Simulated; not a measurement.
Saddle point of CH$_{6}$Cl$_{2}$Si, closed shell (SiH₂Cl₂ ([Cl][SiH2][Cl]) + CH₄ → CH₄Cl₂Si ([CH3][SiH]([Cl])[Cl]) + H₂; bonds formed: Si1–C7, H2–H6; bonds broken: Si1–H2, H6–C7), PBE0-D4/def2-TZVP structure:

Si1  (-0.204, -0.860, -0.278)
H2  (1.178, -0.946, 0.615)
Cl3  (0.910, -1.557, -1.871)
Cl4  (-1.078, -2.062, 1.157)
H5  (-1.433, -0.492, -1.022)
H6  (0.797, 0.092, 0.539)
C7  (0.005, 1.184, 0.201)
H8  (0.769, 1.710, 0.790)
H9  (-0.962, 1.341, 0.681)
H10  (0.018, 1.590, -0.811)
(Å)

Energies are electronic, without zero-point energy. Barriers and step energies count from the start structure reached by relaxing down the imaginary mode; all methods use the PBE0-D4 structures, on which another method's saddle can fall below an end. Basis: def2-TZVPP, with def2-QZVPP for the basis limit; cores frozen in the correlated methods. B3LYP uses VWN-RPA correlation. Extrapolation: Hartree–Fock as exp(−7.88 √X), correlation as X^−2.97.

```
      method  barrier (eV)  step energy (eV)
       SPW92         2.363             0.067
      PBE-D4         2.773             0.094
     BLYP-D4         3.089             0.128
   r2SCAN-D4         2.930             0.099
      B97M-V         3.054             0.145
     PBE0-D4         2.966             0.119
    B3LYP-D4         3.220             0.153
  r2SCAN0-D4         3.068             0.120
    BHLYP-D4         3.466             0.190
CAM-B3LYP-D4             ?             0.174
     wB97X-V         3.248             0.137
     wB97M-V         3.185             0.109
      B2PLYP             ?             0.189
    PBE-QIDH         3.153             0.133
  RPA on PBE         3.323             0.180
          HF         4.187             0.360
         MP2             ?             0.087
        CCSD         3.429             0.190
     CCSD(T)         3.291             0.150
```

Fill in the withheld barriers. (Judge from chemistry; the value comes from the calculation.)

By the calculation: MP2 3.215; CAM-B3LYP-D4 3.295; B2PLYP 3.320 eV. Each is the energy of the saddle less that of the start structure, by the same method.

For comparison, the barrier by CCSD(T) at an estimated basis limit (MP2 extrapolated from triple and quadruple zeta, plus CCSD(T) − MP2 in triple zeta) is 3.236 eV.

The T1 diagnostic stays at or below 0.010. The end structure is not quite a true minimum (one mode of 28i cm⁻¹).

Labels in which every atom is bracketed show which atoms are joined, not bond orders.

For scale, one of the runs: CCSD(T)/def2-TZVPP, 241 basis functions (an equivalent command: `dft run in.yaml --threads 4`). Time: 87 s of wall clock on 4 CPU threads; the host was shared. Peak host memory: 4.3 GiB.
